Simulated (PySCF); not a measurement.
The PySCF input:
```python
from pyscf import gto, scf, dft

mol = gto.Mole()
mol.atom = '''
    C     2.099693   -0.888076    1.070243
    C     1.479381    0.166694    0.565406
    Si   -0.278228    0.144715   -0.148233
    C    -0.709329    1.910472   -0.725357
    C    -1.514142   -0.418173    1.193817
    C    -0.358966   -1.059615   -1.627745
    H     3.102342   -0.842275    1.469093
    H     1.628466   -1.857144    1.108604
    H     2.011897    1.110722    0.557951
    H    -1.709508    1.956085   -1.145236
    H    -0.018912    2.256853   -1.488545
    H    -0.668738    2.616718    0.098484
    H    -1.505593    0.253991    2.046644
    H    -2.529480   -0.449105    0.809552
    H    -1.270898   -1.411231    1.558895
    H     0.323845   -0.762190   -2.418000
    H    -0.090544   -2.067771   -1.327282
    H    -1.357511   -1.098478   -2.053075
'''
mol.basis = 'sto-3g'
mol.charge = 2
mol.spin = 0
mol.verbose = 4
mol.build()

mf = dft.RKS(mol)
mf.xc = 'b3lyp'
mf.kernel()
```

Problem. What does this run give for the Mulliken (on the basis functions themselves) charges in atom order, total energy, nuclear repulsion energy?

Solution. 
```
Property                                                                                                                                                                                                                                    Result
------------------------------------------------------------------  ------------------------------------------------------------------------------------------------------------------------------------------------------------------------------
Mulliken (on the basis functions themselves) charges in atom order  C1 0.04, C2 -0.11, Si3 0.89, C4 -0.39, C5 -0.33, C6 -0.33, H7 0.23, H8 0.20, H9 0.20, H10 0.15, H11 0.16, H12 0.16, H13 0.20, H14 0.19, H15 0.17, H16 0.20, H17 0.17, H18 0.19
total energy                                                                                                                                                                                                                          -480.7196 Eh
nuclear repulsion energy                                                                                                                                                                                                               296.6713 Eh
```

The run converges, but not on the lowest state: an earlier SCF cycle passed through -480.7200 Eh, below the final energy. The HOMO–LUMO gap of this closed-shell dication is only 0.49 eV, so a triplet or broken-symmetry state may lie lower too. The energy and charges are those of the solution found, not of the ground state.

Problem. Roughly what does it cost on one core?

Solution. roughly 12 core-seconds.
